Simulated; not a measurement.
Relaxation of [NbCl4]+ (intended: SMILES [Cl][Nb+]([Cl])([Cl])[Cl]; every atom displaced at random, sigma 0.10 A). Method: PBE0/def2-TZVP with def2 ECPs, restricted.

Input:
```yaml
crystal:
  periodic: [false, false, false]
  atoms:
    - { symbol: Nb, position_ang: [-0.07, 0.1471, 0.0293] }
    - { symbol: Cl, position_ang: [1.7439, -0.5864, -1.0212] }
    - { symbol: Cl, position_ang: [0.4271, 0.4511, 1.9717] }
    - { symbol: Cl, position_ang: [-0.8156, 1.7154, -1.0202] }
    - { symbol: Cl, position_ang: [-1.2854, -1.7271, 0.0404] }
basis:
  gaussian: { orbitals: def2-TZVP }
hamiltonian:
  xc: pbe0
total_charge: 1
magnetization:
  spin_polarized: false
relax:
  f_tol: 0.004
  max_steps: 150
  escape_saddle: false
```

Output:

```
[...]
integrals: 0.16 GiB planned
1443 factors; their error is unknown
mean field: 1.33 GiB planned
mean field evaluation 1: about -51621.6677 eV, gradient 3.2e1 eV
mean field evaluation 2: about -51622.1997 eV, gradient 2.8e1 eV
mean field evaluation 4: about -51623.7909 eV, gradient 2.5e0 eV
mean field evaluation 8: about -51623.8063 eV, gradient 1.6e-1 eV
mean field evaluation 16: about -51623.9745 eV, gradient 2.0e-4 eV
mean field -51623.97451348 eV, -1897.1460713838 hartree, gradient 1.9e-5 eV, S^2 0.000000; 0 other end points of the search recorded, 0 dependent functions left out
the calculation of the forces begins
reference -51623.97454935 eV, -1897.1460727019 hartree; 40, 40 occupied and 148, 148 virtual orbitals, 1443 factors
relax step   1: F+E_penalty+E_count = -51623.97451348 eV  Δ(F+E_penalty+E_count) = +0.000e0 eV  max|allowed force component| = 6.881e0 eV/Å  Δτ_max = 0.0000 Å  (30 SCF iters, accepted)
these checks for a lower state are left out or cut short: starts, cluster_reference, orbital_swaps, neighbouring_geometries, increment
integrals: 0.15 GiB planned
1443 factors; their error is unknown
mean field: 1.31 GiB planned
mean field -51624.73260350 eV, -1897.1739306779 hartree, gradient 1.4e-5 eV, S^2 0.000000; 0 other end points of the search recorded, 0 dependent functions left out
the calculation of the forces begins
reference -51624.73264181 eV, -1897.1739320860 hartree; 40, 40 occupied and 148, 148 virtual orbitals, 1443 factors
relax step   2: F+E_penalty+E_count = -51624.73260350 eV  Δ(F+E_penalty+E_count) = -7.581e-1 eV  max|allowed force component| = 1.923e0 eV/Å  Δτ_max = 0.1986 Å  (39 SCF iters, accepted)
these checks for a lower state are left out or cut short: starts, cluster_reference, orbital_swaps, neighbouring_geometries, increment
integrals: 0.16 GiB planned
1443 factors; their error is unknown
mean field: 1.32 GiB planned
mean field evaluation 32: about -51624.9857 eV, gradient 2.4e-5 eV
mean field -51624.98574474 eV, -1897.1832334471 hartree, gradient 1.6e-5 eV, S^2 0.000000; 0 other end points of the search recorded, 0 dependent functions left out
the calculation of the forces begins
reference -51624.98578219 eV, -1897.1832348232 hartree; 40, 40 occupied and 148, 148 virtual orbitals, 1443 factors
relax step   3: F+E_penalty+E_count = -51624.98574474 eV  Δ(F+E_penalty+E_count) = -2.531e-1 eV  max|allowed force component| = 1.666e-1 eV/Å  Δτ_max = 0.1500 Å  (36 SCF iters, accepted)
these checks for a lower state are left out or cut short: starts, cluster_reference, orbital_swaps, neighbouring_geometries, increment
integrals: 0.16 GiB planned
1443 factors; their error is unknown
mean field: 1.32 GiB planned
mean field -51624.98841093 eV, -1897.1833314276 hartree, gradient 1.6e-5 eV, S^2 0.000000; 0 other end points of the search recorded, 0 dependent functions left out
the calculation of the forces begins
reference -51624.98844848 eV, -1897.1833328077 hartree; 40, 40 occupied and 148, 148 virtual orbitals, 1443 factors
relax step   4: F+E_penalty+E_count = -51624.98841093 eV  Δ(F+E_penalty+E_count) = -2.666e-3 eV  max|allowed force component| = 2.327e-3 eV/Å  Δτ_max = 0.0128 Å  (31 SCF iters, accepted)
integrals: 0.16 GiB planned
1443 factors; their error is unknown
mean field: 1.32 GiB planned
mean field -51624.98841093 eV, -1897.1833314276 hartree, gradient 1.6e-5 eV, S^2 0.000000; 1 other end points of the search recorded, 0 dependent functions left out
the calculation of the forces begins
reference -51624.98844848 eV, -1897.1833328077 hartree; 40, 40 occupied and 148, 148 virtual orbitals, 1443 factors
Total energy: -51624.98844848 eV, -1897.1833328077 hartree
Atom 0 at     0.000009     0.000431     0.000135 Å, force    -0.000396     0.001848    -0.000024 eV/Å
Atom 1 at     1.843608    -0.575915    -1.042356 Å, force     0.001780     0.001064    -0.000708 eV/Å
Atom 2 at     0.470674     0.539341     2.075375 Å, force    -0.000630     0.000003    -0.001667 eV/Å
Atom 3 at    -0.908443     1.721289    -1.015802 Å, force     0.001573    -0.001605     0.001493 eV/Å
Atom 4 at    -1.405846    -1.685046    -0.017352 Å, force    -0.002327    -0.001310     0.000907 eV/Å
Dipole moment:     0.000022    -0.000067     0.000001 e Å
```

Vibrations at the relaxed geometry, end of the output:

```
integrals: 0.16 GiB planned
1443 factors; their error is unknown
mean field: 1.32 GiB planned
mean field -51624.98837348 eV, -1897.1833300516 hartree, gradient 1.2e-6 eV, S^2 0.000000; 0 other end points of the search recorded, 0 dependent functions left out
the calculation of the forces begins
reference -51624.98841103 eV, -1897.1833314315 hartree; 40, 40 occupied and 148, 148 virtual orbitals, 1443 factors
Total energy: -51624.98841607 eV, -1897.1833316166 hartree
Atom 0 at     0.000008     0.000432     0.000135 Å, force    -0.000388     0.001737     0.000146 eV/Å
Atom 1 at     1.843608    -0.575915    -1.042356 Å, force     0.001338     0.001117    -0.000549 eV/Å
Atom 2 at     0.470674     0.539341     2.075375 Å, force    -0.000677     0.000057    -0.002020 eV/Å
Atom 3 at    -0.908443     1.721288    -1.015802 Å, force     0.001744    -0.001837     0.001672 eV/Å
Atom 4 at    -1.405846    -1.685046    -0.017352 Å, force    -0.002017    -0.001074     0.000751 eV/Å
Dipole moment:     0.000022    -0.000067     0.000001 e Å
Vibrations: 124.05 124.07 129.09 129.13 129.14 445.99 507.82 507.91 507.96 cm⁻¹, zero-point energy 0.161499 eV
```

Outcome: the intended bonds are there; minimum. Bonds are judged by distance (1.2 times the sum of covalent radii, 1.32 for bridging hydrogen, 1.5 where pieces are held stiffly; atoms across a flat four-ring of two O, N, S or halogen bridges, and doubly bridged s-block atoms, are not joined).
